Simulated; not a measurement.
Isoelectronic series with 11 electrons, all held in the configuration [Ne] 3s1, which need not be the ground one along the series. All-electron calculation, scalar-relativistic Kohn-Sham, PBE, spin-polarised, spherical densities, finite nucleus; open shells are filled with parallel spins first (spin-orbit coupling, left out, can overturn this in heavy ions); Fermi nuclear charge, rms radius of each element as measured or else 0.836 A^(1/3) + 0.57 fm. Program: a radial shooting solver on a logarithmic mesh with Libxc functionals. Total energies (hartree) and mean radii <r> (bohr):

| ion | E (hartree) | 3s up | 2p down | 2p up | 2s down |
|---|---|---|---|---|---|
| Ds99+ | -28562.8846 | 0.1043 | 0.04188 | 0.04189 | 0.04219 |
| Rg100+ | -29228.4773 | 0.1028 | 0.04139 | 0.04140 | 0.04149 |
| Cn101+ | -29907.2888 | 0.1012 | 0.04090 | 0.04091 | 0.04079 |
| Fl103+ | -31307.9607 | 0.09816 | 0.03996 | 0.03997 | 0.03941 |
| Mc104+ | -32031.3041 | 0.09666 | 0.03950 | 0.03951 | 0.03873 |
| Lv105+ | -32769.5782 | 0.09517 | 0.03904 | 0.03905 | 0.03806 |
| Ts106+ | -33524.5834 | 0.09371 | 0.03860 | 0.03861 | 0.03739 |
| Og107+ | -34296.4221 | 0.09225 | 0.03816 | 0.03817 | 0.03673 |

Timing: 8 timed runs behind this took 0.14 s of wall time each, on one thread (processor not recorded).
